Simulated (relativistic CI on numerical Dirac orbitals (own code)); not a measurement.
# Electric-dipole transitions in Ts¹⁴⁺

These numbers are calculated, not measured: Dirac-Coulomb-Breit CI, orbitals from a KLI potential per configuration, model QED (radiative potential, 1s self-energy scaled to tabulated hydrogen-like ionisation energies up to Z = 110 and extrapolated), unscaled Slater integrals (own radial code, finite nucleus).

CI space (outside the closed core [Xe] 4f14 5d10): 5f¹⁴6s²6p⁶6d³, 5f¹⁴6s²6p⁶6d²7s, 5f¹⁴6s²6p⁶6d²6f, 5f¹⁴6s²6p⁵6d⁴, 5f¹⁴6s²6p⁶6d²7p, 5f¹⁴6s²6p⁶6d7s7p, 5f¹⁴6s²6p⁶6d6f7s, 5f¹⁴6s²6p⁶6d²5g, 5f¹⁴6s²6p⁶6d²6g, 5f¹⁴6s²6p⁵6d³6f, 5f¹⁴6s²6p⁶6d²7d, 5f¹⁴6s²6p⁶6d5g7p, 5f¹⁴6s²6p⁶6d5g6f, 5f¹⁴6s²6p⁶6d²8s, 5f¹⁴6s6p⁶6d⁴, 5f¹⁴6s²6p⁵6d³7s, 5f¹³6s²6p⁶6d³5g, 5f¹⁴6s²6p⁶6d²8p, 5f¹³6s²6p⁶6d⁴, 5f¹⁴6s²6p⁶6d²7f, 5f¹⁴6s²6p⁶6d6g7p, 5f¹⁴6s²6p⁶6d6f6g, 5f¹⁴6s²6p⁶6d²9s, 5f¹⁴6s²6p⁵6d³8s, 5f¹⁴6s²6p⁶6d7s², 5f¹⁴6s²6p⁶6f7s², 5f¹⁴6s²6p⁶7s²7p, 5f¹⁴6s²6p⁶5g7s², 5f¹⁴6s²6p⁶6g7s², 5f¹⁴6s²6p⁶6d6f², 5f¹⁴6s²6p⁶6f²7s, 5f¹⁴6s²6p⁶6f³, 5f¹⁴6s²6p⁶6f²7p, 5f¹⁴6s²6p⁶5g6f², 5f¹⁴6s²6p⁶6f²6g, 5f¹⁴6s²6p⁶6d5g², 5f¹⁴6s²6p⁶5g²7s, 5f¹⁴6s²6p⁶5g²6f, 5f¹⁴6s²6p⁶5g²7p, 5f¹⁴6s²6p⁶5g³, 5f¹⁴6s²6p⁶5g²6g, 5f¹⁴6s²6p⁶6d5g7s, 5f¹⁴6s²6p⁶5g6f7s, 5f¹⁴6s²6p⁶5g7s7p, 5f¹⁴6s²6p⁶5g6g7s, 5f¹⁴6s²6p⁶6d7p², 5f¹⁴6s²6p⁶7s7p², 5f¹⁴6s²6p⁶6f7p², 5f¹⁴6s²6p⁶7p³, 5f¹⁴6s²6p⁶5g7p², 5f¹⁴6s²6p⁶6g7p², 5f¹⁴6s²6p⁶6d6f7p, 5f¹⁴6s²6p⁶6f7s7p, 5f¹⁴6s²6p⁶5g6f7p, 5f¹⁴6s²6p⁶6f6g7p, 5f¹⁴6s²6p⁶6d6g², 5f¹⁴6s²6p⁶6g²7s, 5f¹⁴6s²6p⁶6f6g², 5f¹⁴6s²6p⁶6g²7p, 5f¹⁴6s²6p⁶5g6g², 5f¹⁴6s²6p⁶6g³, 5f¹⁴6s6p⁶6d²7s², 5f¹⁴6s6p⁶6d6f7s², 5f¹⁴6s6p⁶6d7s²7p, 5f¹⁴6s6p⁶6d5g7s², 5f¹⁴6s6p⁶6d6g7s². Double excitations out of closed p, d and f shells are left out; levels of such configurations are missing from the list, as are those of other unlisted configurations, and high levels can miss mixing partners. These lack a partner that the ground configuration has and come out too high: 5f¹⁴6s²6p⁵6d³6f, 5f¹⁴6s²6p⁶6d²7d, 5f¹⁴6s²6p⁶6d²8s, 5f¹⁴6s²6p⁵6d³7s, 5f¹³6s²6p⁶6d³5g.

```csv
λ vac (nm),Lower,Upper,A (s⁻¹),gf,Branching (%)
12.228,5f¹⁴6s²6p⁶6d³ ⁴F3/2 [1],5f¹⁴6s²6p⁵6d³7s ⁴G°5/2 [334],2.27e+11,3.05e+00,79.0
12.308,5f¹⁴6s²6p⁶6d³ ⁴F5/2 [2],5f¹⁴6s²6p⁵6d³7s ⁴G°7/2 [395],2.27e+11,4.12e+00,82.9
14.042,5f¹⁴6s²6p⁶6d³ ⁴F5/2 [2],5f¹⁴6s²6p⁵6d⁴ ²F°7/2 [263],1.30e+11,3.08e+00,29.0
14.073,5f¹⁴6s²6p⁶6d³ ⁴F5/2 [2],5f¹⁴6s²6p⁶6d²6f ⁴G°5/2 [262],3.68e+11,6.56e+00,53.2
14.148,5f¹⁴6s²6p⁶6d³ ⁴P3/2 [3],5f¹⁴6s²6p⁶6d²6f ⁴D°3/2 [266],3.84e+11,4.61e+00,57.6
14.168,5f¹⁴6s²6p⁶6d³ ⁴F3/2 [1],5f¹⁴6s²6p⁶6d²6f ⁴G°5/2 [161],5.96e+11,1.08e+01,98.7
14.200,5f¹⁴6s²6p⁶6d³ ²G7/2 [4],5f¹⁴6s²6p⁶6d²6f ²H°9/2 [275],3.26e+11,9.87e+00,53.0
14.216,5f¹⁴6s²6p⁶6d³ ²H9/2 [5],5f¹⁴6s²6p⁶6d²6f ²H°9/2 [275],2.25e+11,6.83e+00,36.6
14.218,5f¹⁴6s²6p⁶6d³ ⁴P3/2 [3],5f¹⁴6s²6p⁶6d²6f ⁴G°5/2 [262],3.18e+11,5.79e+00,46.0
14.294,5f¹⁴6s²6p⁶6d³ ²G7/2 [4],5f¹⁴6s²6p⁵6d⁴ ²F°7/2 [263],2.85e+11,6.97e+00,63.3
14.343,5f¹⁴6s²6p⁶6d³ ⁴F7/2 [8],5f¹⁴6s²6p⁶6d²6f ⁴G°9/2 [338],1.99e+11,6.13e+00,34.1
14.401,5f¹⁴6s²6p⁶6d³ ²H9/2 [5],5f¹⁴6s²6p⁶6d²6f ²H°11/2 [253],6.10e+11,2.28e+01,98.8
14.432,5f¹⁴6s²6p⁶6d³ ⁴F9/2 [9],5f¹⁴6s²6p⁵6d⁴ ²H°11/2 [343],2.59e+11,9.69e+00,43.6
14.461,5f¹⁴6s²6p⁶6d³ ⁴F9/2 [9],5f¹⁴6s²6p⁶6d²6f ⁴G°9/2 [338],2.74e+11,8.60e+00,47.1
14.559,5f¹⁴6s²6p⁶6d³ ⁴F5/2 [2],5f¹⁴6s²6p⁶6d²6f ²F°7/2 [214],1.13e+11,2.87e+00,36.4
14.632,5f¹⁴6s²6p⁶6d³ ⁴P5/2 [7],5f¹⁴6s²6p⁶6d²6f ²F°7/2 [289],2.31e+11,5.94e+00,60.2
14.683,5f¹⁴6s²6p⁶6d³ ²D5/2 [14],5f¹⁴6s²6p⁶6d²6f ²F°7/2 [354],3.80e+11,9.83e+00,79.8
14.685,5f¹⁴6s²6p⁶6d³ ²H11/2 [13],5f¹⁴6s²6p⁵6d⁴ ²H°11/2 [343],3.29e+11,1.28e+01,55.4
14.738,5f¹⁴6s²6p⁶6d³ ²G7/2 [4],5f¹⁴6s²6p⁶6d²6f ²D°5/2 [220],1.64e+11,3.21e+00,51.2
14.740,5f¹⁴6s²6p⁶6d³ ²F7/2 [15],5f¹⁴6s²6p⁶6d²6f ²G°9/2 [352],4.95e+11,1.61e+01,84.6
14.846,5f¹⁴6s²6p⁶6d³ ²H9/2 [5],5f¹⁴6s²6p⁶6d²6f ²F°7/2 [214],1.42e+11,3.75e+00,45.9
14.855,5f¹⁴6s²6p⁶6d³ ²H11/2 [13],5f¹⁴6s²6p⁶6d²6f ²I°13/2 [332],5.38e+11,2.49e+01,100.0
14.857,5f¹⁴6s²6p⁶6d³ ²G7/2 [4],5f¹⁴6s²6p⁶6d²6f ²H°9/2 [210],2.11e+11,6.98e+00,47.7
14.875,5f¹⁴6s²6p⁶6d³ ²H9/2 [5],5f¹⁴6s²6p⁶6d²6f ²H°9/2 [210],2.30e+11,7.63e+00,52.0
14.966,5f¹⁴6s²6p⁶6d³ ²H11/2 [13],5f¹⁴6s²6p⁵6d⁴ ²G°9/2 [323],2.54e+11,8.52e+00,60.2
15.330,5f¹⁴6s²6p⁶6d³ ²G9/2 [17],5f¹⁴6s²6p⁵6d⁴ ²G°9/2 [376],4.06e+11,1.43e+01,93.2
15.534,5f¹⁴6s²6p⁶6d³ ⁴F9/2 [9],5f¹⁴6s²6p⁶6d²6f ⁴G°11/2 [276],1.80e+11,7.83e+00,67.6
15.677,5f¹⁴6s²6p⁶6d³ ⁴F7/2 [8],5f¹⁴6s²6p⁵6d⁴ ²G°9/2 [249],1.33e+11,4.89e+00,54.9
15.832,5f¹⁴6s²6p⁶6d³ ²D5/2 [12],5f¹⁴6s²6p⁶6d²6f ⁴D°7/2 [272],2.15e+11,6.45e+00,66.9
15.842,5f¹⁴6s²6p⁶6d³ ²G9/2 [17],5f¹⁴6s²6p⁶6d²6f ²H°11/2 [348],4.05e+11,1.83e+01,97.3
```

Terms are leading LS components. Brackets give the number of a level in order of energy, since labels repeat. The list gives strong lines, with weight on those to low levels, without lines whose two gauges differ by over a factor of 2.5, among the lowest 400 of 9429 levels, so that lines to higher ones, which can be the strongest, are missing. Levels whose partners in the same complex of configurations lie outside the list can be far off, and so can their lines. Rates are taken at the computed energies, electric ones in the length gauge.

At this charge energies of transitions that change n are usually good to better than 1 %, and those within a shell (Δn = 0) to a few per cent. Terms inside the open d or f shell come out 10 to 20 % too wide with unscaled integrals. Levels and lines within the n = 5 or 6 shells can be off by up to 10 % or somewhat more, and those that change n by about 2 %, since core polarisation is missing.

LS names give the leading component of a level, which can be under half, so a name can repeat, a term be missing and a line seem to break the LS rules.

Timing: the calculation behind this took 18 s (wall time) on one thread of Arm Neoverse V2. The host was shared with other jobs, which can slow a run.
